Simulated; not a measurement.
Input (HSE06/def2-TZVPD):

Input:
```yaml
crystal:
  periodic: [false, false, false]
  atoms:
    - {symbol: B, position_ang: [-0.00000000, -0.00000000, -0.78099334]}
    - {symbol: F, position_ang: [0.00000000, 0.00000000, 0.43388519]}
basis:
  gaussian:
    orbitals: def2-TZVPD
hamiltonian:
  xc: {name: HSE06}
total_charge: 1
magnetization: {spin_polarized: true, initial_magnetization: 1}
output: {forces: true}
```

End of the output:

```
362 factors; their error is unknown
integrals: 0.04 GiB planned
32 factors; integrals over basis functions are off by at most 5.9e-5 eV
mean field: 0.18 GiB planned
mean field evaluation 1: about -3365.9435 eV, gradient 6.9e1 eV
mean field evaluation 2: about -3262.7848 eV, gradient 1.7e2 eV
mean field evaluation 4: about -3379.0026 eV, gradient 2.8e0 eV
mean field evaluation 8: about -3379.0390 eV, gradient 1.6e-2 eV
mean field -3379.03902491 eV, -124.1773937707 hartree, gradient 3.5e-5 eV, S^2 0.753286; 0 other end points of the search recorded, 0 dependent functions left out
the calculation of the forces begins
reference -3379.03905744 eV, -124.1773949659 hartree; 7, 6 occupied and 70, 71 virtual orbitals, 362 factors
Total energy: -3379.03905744 eV, -124.1773949659 hartree
Atom 0 at    -0.000000    -0.000000    -0.780993 Å, force    -0.000000    -0.000000     0.180012 eV/Å
Atom 1 at     0.000000     0.000000     0.433885 Å, force     0.000000     0.000000    -0.180012 eV/Å
Dipole moment:    -0.000000    -0.000000    -0.719714 e Å
```
